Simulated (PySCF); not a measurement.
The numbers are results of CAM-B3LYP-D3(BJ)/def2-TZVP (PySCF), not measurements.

```python
import json, numpy as np
from pyscf import gto, dft
from fastk import lowrank_exchange
atoms = """
B     -1.064520     1.434643    -0.416248
C     -0.736684     0.056503     0.204555
C     -1.002403    -1.164244    -0.676335
C      0.581541    -0.031366     0.979541
C      1.812649     0.050747     0.087583
H     -0.583989     2.431997     0.032226
H     -1.877888     1.533832    -1.284934
H     -1.549443     0.084811     0.965124
H     -2.000231    -1.124903    -1.112759
H     -0.291853    -1.221368    -1.501614
H     -0.917214    -2.092716    -0.107522
H      0.611665    -0.964621     1.550026
H      0.617137     0.779800     1.710011
H      1.822584     0.985570    -0.477846
H      2.729502     0.012314     0.676374
H      1.849148    -0.770996    -0.628182
"""
def scf(charge, spin, dm0=None):
    mol = gto.M(atom=atoms, basis='def2-tzvp', ecp={}, charge=charge, spin=spin, verbose=4, max_memory=5040)
    mf = dft.KS(mol, xc='cam-b3lyp').density_fit(auxbasis="def2-universal-jkfit")
    mf.disp = 'd3bj'
    mf.grids.level = 3
    mf.conv_tol = 1e-8
    mf.max_cycle = 60
    mf.kernel(dm0)
    if not mf.converged:
        mf = mf.newton().run(mf.mo_coeff, mf.mo_occ).undo_soscf()
    return mf
mf = scf(0, 0)
lowrank_exchange(mf)  # same exchange matrices as the stock routine, built faster for response steps
e, occ = np.ravel(mf.mo_energy), np.ravel(mf.mo_occ)
ev = 27.211386245988
occupied, empty = np.sort(e[occ > 0]) * ev, np.sort(e[occ == 0]) * ev
print("highest occupied levels (eV):", np.round(occupied[-6:], 3))
print("lowest empty levels (eV):", np.round(empty[:6], 3))
res = dict(converged=bool(mf.converged), energy=mf.e_tot, dispersion=float(mf.get_dispersion()) if mf.do_disp() else 0.0, nlc=bool(mf.do_nlc()), nao=mf.mol.nao, cycles=mf.cycles,
           occupied=occupied[-8:].tolist(), empty=empty[:8].tolist(), dipole=mf.dip_moment().tolist(), s2=float(mf.spin_square()[0]),
           mulliken=mf.mulliken_pop(verbose=3)[1].tolist(), meta_lowdin=mf.mulliken_meta(verbose=3)[1].tolist())
mf.grids = dft.gen_grid.Grids(mf.mol).set(level=1).build()  # coarser grid for the response steps
for singlet, n in ((True, 6), (False, 3)):
    td = mf.TDA(); td.singlet = singlet; td.nstates = n; td.conv_tol = 1e-4; td.kernel(); td.analyze(verbose=3)
    res["singlets" if singlet else "triplets"] = dict(e=(td.e * ev).tolist(), converged=np.ravel(td.converged).tolist(), f=td.oscillator_strength().tolist() if singlet else None)
dm = mf.make_rdm1()
res["vertical"] = []
for charge, spin in [(1, 1)]:
    ion = scf(charge, spin, np.array([dm / 2, dm / 2]) if dm.ndim == 2 else dm.sum(0))
    res["vertical"].append(dict(charge=charge, spin=spin, energy=ion.e_tot, converged=bool(ion.converged), s2=float(ion.spin_square()[0]), homo=float(np.ravel(ion.mo_energy)[np.ravel(ion.mo_occ) > 0].max() * ev)))
json.dump(res, open("result.json", "w"))
```

Output (fastk is a local helper that only speeds up exchange builds; the second block of atomic charges is the meta-Löwdin one):

```
nuclear repulsion = 174.712418410416
number of shells = 99
number of NR pGTOs = 318
number of NR cGTOs = 221
basis = def2-tzvp
ecp = {}

******** <class 'pyscf.df.df_jk.DFRKS'> ********
method = DFRKS
initial guess = minao
damping factor = 0
level_shift factor = 0
DIIS = <class 'pyscf.scf.diis.CDIIS'>
diis_start_cycle = 1
diis_space = 8
diis_damp = 0
SCF conv_tol = 1e-08
SCF conv_tol_grad = None
SCF max_cycles = 60
direct_scf = False
XC library pyscf.dft.libxc version 7.1.2
    S. Lehtola, C. Steigemann, M. J. T. Oliveira, and M. A. L. Marques,  SoftwareX 7, 1–5 (2018)
XC functionals = cam-b3lyp
    T. Yanai, D. P. Tew, and N. C. Handy,  Chem. Phys. Lett. 393, 51 (2004)
radial grids:
    Treutler-Ahlrichs [JCP 102, 346 (1995); DOI:10.1063/1.469408] (M4) radial grids

becke partition: Becke, JCP 88, 2547 (1988); DOI:10.1063/1.454033
grids dens level: 3
symmetrized grids: False
small_rho_cutoff = 0
Initial guess from minao.
tot grids = 178408
******** <class 'pyscf.df.df.DF'> ********
auxbasis = def2-universal-jkfit
Create RSH-DF object <pyscf.df.df.DF object at 0xc9c3d3d1990> for omega=0.33
******** <class 'pyscf.df.df.DF'> ********
auxbasis = auxmol.basis = def2-universal-jkfit
Calc dispersion correction with DFTD3.
Parameters: xc=cam-b3lyp, version=d3bj, atm=False
init E= -184.11967696882
  HOMO = -0.334096031620653  LUMO = -0.080307941166712  gap/eV = 6.90593
cycle= 1 E= -183.798964418976  delta_E= 0.321  |g|= 0.326  |ddm|= 2.58
  HOMO = -0.319116078283924  LUMO = 0.0100839180002126  gap/eV = 8.95799
cycle= 2 E= -183.809567387759  delta_E= -0.0106  |g|= 0.275  |ddm|= 0.47
  HOMO = -0.360703692095103  LUMO = -0.00432770526558102  gap/eV = 9.69748
cycle= 3 E= -183.828282241317  delta_E= -0.0187  |g|= 0.0325  |ddm|= 0.212
  HOMO = -0.358361856800334  LUMO = -0.00467169103442444  gap/eV = 9.62440
cycle= 4 E= -183.828559961667  delta_E= -0.000278  |g|= 0.00991  |ddm|= 0.036
  HOMO = -0.358644799443024  LUMO = -0.0040111117695929  gap/eV = 9.65007
cycle= 5 E= -183.828583192394  delta_E= -2.32e-05  |g|= 0.00277  |ddm|= 0.0088
  HOMO = -0.358392262089391  LUMO = -0.00393374651758194  gap/eV = 9.64531
cycle= 6 E= -183.828584998105  delta_E= -1.81e-06  |g|= 0.000595  |ddm|= 0.00223
  HOMO = -0.358472933321469  LUMO = -0.00399384150441406  gap/eV = 9.64587
cycle= 7 E= -183.828585104998  delta_E= -1.07e-07  |g|= 0.000104  |ddm|= 0.000757
  HOMO = -0.358456918353245  LUMO = -0.00397338583843521  gap/eV = 9.64599
cycle= 8 E= -183.828585110336  delta_E= -5.34e-09  |g|= 2.82e-05  |ddm|= 0.000172
  HOMO = -0.358462980369019  LUMO = -0.00398121704953525  gap/eV = 9.64594
Extra cycle  E= -183.828585110718  delta_E= -3.82e-10  |g|= 1.7e-05  |ddm|= 6.42e-05
converged SCF energy = -183.828585110718
highest occupied levels (eV): [-12.288 -11.656 -10.966 -10.667 -10.235  -9.754]
lowest empty levels (eV): [-0.108  1.874  2.633  2.95   3.063  3.455]
Calc dispersion correction with DFTD3.
Parameters: xc=cam-b3lyp, version=d3bj, atm=False
Dipole moment(X, Y, Z, Debye):  0.08078, -0.54990,  0.39572
 ** Mulliken atomic charges  **
charge of    0B =     -0.07621
charge of    1C =     -0.01596
charge of    2C =     -0.37374
charge of    3C =     -0.16033
charge of    4C =     -0.38640
charge of    5H =      0.00411
charge of    6H =      0.00096
charge of    7H =      0.08730
charge of    8H =      0.12565
charge of    9H =      0.11975
charge of   10H =      0.11563
charge of   11H =      0.09877
charge of   12H =      0.10694
charge of   13H =      0.11416
charge of   14H =      0.12147
charge of   15H =      0.11789
 ** Mulliken atomic charges  **
charge of    0B =      0.02607
charge of    1C =     -0.15916
charge of    2C =     -0.32634
charge of    3C =     -0.17612
charge of    4C =     -0.32850
charge of    5H =      0.00208
charge of    6H =      0.00278
charge of    7H =      0.13125
charge of    8H =      0.11037
charge of    9H =      0.10464
charge of   10H =      0.10209
charge of   11H =      0.09288
charge of   12H =      0.09943
charge of   13H =      0.10313
charge of   14H =      0.11045
charge of   15H =      0.10493
tot grids = 53096

******** <class 'pyscf.tdscf.rks.TDA'> for <class 'pyscf.df.df_jk.DFRKS'> ********
nstates = 6 singlet
deg_eia_thresh = 1.000e-03
wfnsym = None
conv_tol = 0.0001
eigh lindep = 1e-12
eigh level_shift = 0
eigh max_cycle = 100

Excitation energies (eV)
[5.63411249 5.98558073 7.35373365 7.40312636 8.41461555 8.4605784 ]

** Singlet excitation energies and oscillator strengths **
Excited State   1:      5.63411 eV    220.06 nm  f=0.0042
Excited State   2:      5.98558 eV    207.14 nm  f=0.0012
Excited State   3:      7.35373 eV    168.60 nm  f=0.0018
Excited State   4:      7.40313 eV    167.48 nm  f=0.0331
Excited State   5:      8.41462 eV    147.34 nm  f=0.0062
Excited State   6:      8.46058 eV    146.54 nm  f=0.0508

******** <class 'pyscf.tdscf.rks.TDA'> for <class 'pyscf.df.df_jk.DFRKS'> ********
nstates = 3 triplet
deg_eia_thresh = 1.000e-03
wfnsym = None
conv_tol = 0.0001
eigh lindep = 1e-12
eigh level_shift = 0
eigh max_cycle = 100

Excitation energies (eV)
[5.03917525 5.34294025 6.93267809]

** Triplet excitation energies and oscillator strengths **
Excited State   1:      5.03918 eV    246.04 nm  f=0.0000
Excited State   2:      5.34294 eV    232.05 nm  f=0.0000
Excited State   3:      6.93268 eV    178.84 nm  f=0.0000

nuclear repulsion = 174.712418410416
number of shells = 99
number of NR pGTOs = 318
number of NR cGTOs = 221
basis = def2-tzvp
ecp = {}

******** <class 'pyscf.df.df_jk.DFUKS'> ********
method = DFUKS
initial guess = minao
damping factor = 0
level_shift factor = 0
DIIS = <class 'pyscf.scf.diis.CDIIS'>
diis_start_cycle = 1
diis_space = 8
diis_damp = 0
SCF conv_tol = 1e-08
SCF conv_tol_grad = None
SCF max_cycles = 60
direct_scf = False
number electrons alpha = 20  beta = 19
XC library pyscf.dft.libxc version 7.1.2
    S. Lehtola, C. Steigemann, M. J. T. Oliveira, and M. A. L. Marques,  SoftwareX 7, 1–5 (2018)
XC functionals = cam-b3lyp
    T. Yanai, D. P. Tew, and N. C. Handy,  Chem. Phys. Lett. 393, 51 (2004)
radial grids:
    Treutler-Ahlrichs [JCP 102, 346 (1995); DOI:10.1063/1.469408] (M4) radial grids

becke partition: Becke, JCP 88, 2547 (1988); DOI:10.1063/1.454033
grids dens level: 3
symmetrized grids: False
small_rho_cutoff = 0
tot grids = 178408
******** <class 'pyscf.df.df.DF'> ********
auxbasis = def2-universal-jkfit
Create RSH-DF object <pyscf.df.df.DF object at 0xc9c138b1b90> for omega=0.33
******** <class 'pyscf.df.df.DF'> ********
auxbasis = auxmol.basis = def2-universal-jkfit
Calc dispersion correction with DFTD3.
Parameters: xc=cam-b3lyp, version=d3bj, atm=False
init E= -183.828585110718
  alpha nocc = 20  HOMO = -0.358458482412816  LUMO = -0.00397605400483769
  beta  nocc = 19  HOMO = -0.376127661656909  LUMO = -0.358458482412815

WARN: HOMO -0.358458482412816 >= LUMO -0.358458482412815

cycle= 1 E= -183.395296437004  delta_E= 0.433  |g|= 0.255  |ddm|= 0.461
  alpha nocc = 20  HOMO = -0.621557150608804  LUMO = -0.278385045543015
  beta  nocc = 19  HOMO = -0.619193398625836  LUMO = -0.504048635688829
  HOMO = -0.619193398626  LUMO = -0.504048635689  gap/eV = 3.13325
cycle= 2 E= -183.403662850973  delta_E= -0.00837  |g|= 0.262  |ddm|= 0.444
  alpha nocc = 20  HOMO = -0.597491999245516  LUMO = -0.222926640880715
  beta  nocc = 19  HOMO = -0.594872040562406  LUMO = -0.433057183783113
  HOMO = -0.594872040562  LUMO = -0.433057183783  gap/eV = 4.40321
cycle= 3 E= -183.439065204351  delta_E= -0.0354  |g|= 0.0302  |ddm|= 0.166
  alpha nocc = 20  HOMO = -0.590249175840901  LUMO = -0.215620199376495
  beta  nocc = 19  HOMO = -0.587894374717381  LUMO = -0.421919178627117
  HOMO = -0.587894374717  LUMO = -0.421919178627  gap/eV = 4.51642
cycle= 4 E= -183.439515086564  delta_E= -0.00045  |g|= 0.0131  |ddm|= 0.0355
  alpha nocc = 20  HOMO = -0.591402470667291  LUMO = -0.215039887640163
  beta  nocc = 19  HOMO = -0.589091369229107  LUMO = -0.419886821011605
  HOMO = -0.589091369229  LUMO = -0.419886821012  gap/eV = 4.60429
cycle= 5 E= -183.439647374909  delta_E= -0.000132  |g|= 0.00597  |ddm|= 0.0148
  alpha nocc = 20  HOMO = -0.590713098628509  LUMO = -0.216310742699108
  beta  nocc = 19  HOMO = -0.588547218502434  LUMO = -0.419487940525642
  HOMO = -0.588547218502  LUMO = -0.419487940526  gap/eV = 4.60034
cycle= 6 E= -183.439685884793  delta_E= -3.85e-05  |g|= 0.00242  |ddm|= 0.00751
  alpha nocc = 20  HOMO = -0.590945757760722  LUMO = -0.21656550117293
  beta  nocc = 19  HOMO = -0.58881387008949  LUMO = -0.419415846991928
  HOMO = -0.588813870089  LUMO = -0.419415846992  gap/eV = 4.60955
cycle= 7 E= -183.439699994935  delta_E= -1.41e-05  |g|= 0.00131  |ddm|= 0.00468
  alpha nocc = 20  HOMO = -0.590926943517549  LUMO = -0.216881759713139
  beta  nocc = 19  HOMO = -0.588807166601128  LUMO = -0.419411029661905
  HOMO = -0.588807166601  LUMO = -0.419411029662  gap/eV = 4.60950
cycle= 8 E= -183.439704727119  delta_E= -4.73e-06  |g|= 0.000693  |ddm|= 0.00279
  alpha nocc = 20  HOMO = -0.590890996439233  LUMO = -0.217078895150202
  beta  nocc = 19  HOMO = -0.588771122937924  LUMO = -0.419401780942003
  HOMO = -0.588771122938  LUMO = -0.419401780942  gap/eV = 4.60877
cycle= 9 E= -183.439707202169  delta_E= -2.48e-06  |g|= 0.00039  |ddm|= 0.00227
  alpha nocc = 20  HOMO = -0.590869946195881  LUMO = -0.217112745297502
  beta  nocc = 19  HOMO = -0.588744668417735  LUMO = -0.419399733391405
  HOMO = -0.588744668418  LUMO = -0.419399733391  gap/eV = 4.60811
cycle= 10 E= -183.439708572982  delta_E= -1.37e-06  |g|= 0.000304  |ddm|= 0.00161
  alpha nocc = 20  HOMO = -0.590855908846031  LUMO = -0.217167927203494
  beta  nocc = 19  HOMO = -0.588724417470288  LUMO = -0.419394733329511
  HOMO = -0.58872441747  LUMO = -0.41939473333  gap/eV = 4.60770
cycle= 11 E= -183.439709882047  delta_E= -1.31e-06  |g|= 0.000248  |ddm|= 0.00188
  alpha nocc = 20  HOMO = -0.590854888759598  LUMO = -0.217154175276196
  beta  nocc = 19  HOMO = -0.588713613703188  LUMO = -0.419373564780873
  HOMO = -0.588713613703  LUMO = -0.419373564781  gap/eV = 4.60798
cycle= 12 E= -183.439711191213  delta_E= -1.31e-06  |g|= 0.000197  |ddm|= 0.00239
  alpha nocc = 20  HOMO = -0.590883573010834  LUMO = -0.217166542317781
  beta  nocc = 19  HOMO = -0.588733635366982  LUMO = -0.419377720538261
  HOMO = -0.588733635367  LUMO = -0.419377720538  gap/eV = 4.60841
cycle= 13 E= -183.439712102488  delta_E= -9.11e-07  |g|= 0.000152  |ddm|= 0.00233
  alpha nocc = 20  HOMO = -0.590910051275182  LUMO = -0.217132041126892
  beta  nocc = 19  HOMO = -0.588749803833966  LUMO = -0.419365165861656
  HOMO = -0.588749803834  LUMO = -0.419365165862  gap/eV = 4.60919
cycle= 14 E= -183.439712664879  delta_E= -5.62e-07  |g|= 9.09e-05  |ddm|= 0.00232
  alpha nocc = 20  HOMO = -0.590930225811778  LUMO = -0.217121203275287
  beta  nocc = 19  HOMO = -0.588762092961463  LUMO = -0.419363431469733
  HOMO = -0.588762092961  LUMO = -0.41936343147  gap/eV = 4.60957
cycle= 15 E= -183.439712832595  delta_E= -1.68e-07  |g|= 5.46e-05  |ddm|= 0.00134
  alpha nocc = 20  HOMO = -0.590946289693786  LUMO = -0.217116651130809
  beta  nocc = 19  HOMO = -0.588773065166157  LUMO = -0.419370337343345
  HOMO = -0.588773065166  LUMO = -0.419370337343  gap/eV = 4.60968
cycle= 16 E= -183.439712878746  delta_E= -4.62e-08  |g|= 2.96e-05  |ddm|= 0.00079
  alpha nocc = 20  HOMO = -0.590944988420906  LUMO = -0.217114569346482
  beta  nocc = 19  HOMO = -0.588771113580153  LUMO = -0.419368405041293
  HOMO = -0.58877111358  LUMO = -0.419368405041  gap/eV = 4.60968
cycle= 17 E= -183.439712884604  delta_E= -5.86e-09  |g|= 2.02e-05  |ddm|= 0.000122
  alpha nocc = 20  HOMO = -0.590945963948869  LUMO = -0.217113646506832
  beta  nocc = 19  HOMO = -0.588772077288142  LUMO = -0.41936882948276
  HOMO = -0.588772077288  LUMO = -0.419368829483  gap/eV = 4.60970
Extra cycle  E= -183.43971288679  delta_E= -2.19e-09  |g|= 1.65e-05  |ddm|= 4.92e-05
converged SCF energy = -183.43971288679  <S^2> = 0.7537702  2S+1 = 2.0037667
```

Cost: very roughly 4 minutes of wall time on two threads.
